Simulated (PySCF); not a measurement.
## Working out the ionisation energy of Zr⁺

Zr⁺ [Kr] 4d2 5s1 (4F) → Zr²⁺ [Kr] 4d2 (3F). Calculation: PySCF 2.14, in ANO-RCC-VTZP; the spin-free X2C one-electron Hamiltonian (Gaussian nucleus). Frozen: [Ar] 3d10. Energies in hartree (1 hartree = 27.21139 eV):

```json
{"part": "UHF", "Zr⁺ (lower)": "-3595.897213", "Zr²⁺ (upper)": "-3595.446334"}
{"part": "CCSD correlation", "Zr⁺ (lower)": "-0.285728", "Zr²⁺ (upper)": "-0.262330"}
{"part": "(T)", "Zr⁺ (lower)": "-0.007365", "Zr²⁺ (upper)": "-0.005723"}
```

What does Hartree-Fock give?

(-3595.446334) − (-3595.897213) = 0.450879 hartree = 12.269 eV.

What do CCSD and CCSD(T) give?

The CCSD correlation energies differ by 0.023398 hartree = 0.637 eV and the triples by 0.001642 hartree = 0.045 eV, so CCSD gives 12.906 eV and CCSD(T) 12.951 eV.

A first-order spin-orbit estimate adds -0.010 eV to CCSD(T) (valence and next inner shell), giving 12.941 eV against 13.13 eV (measured; NIST Atomic Spectra Database, ionization energies).

What remains against the reference includes basis incompleteness, the frozen core and higher excitations.
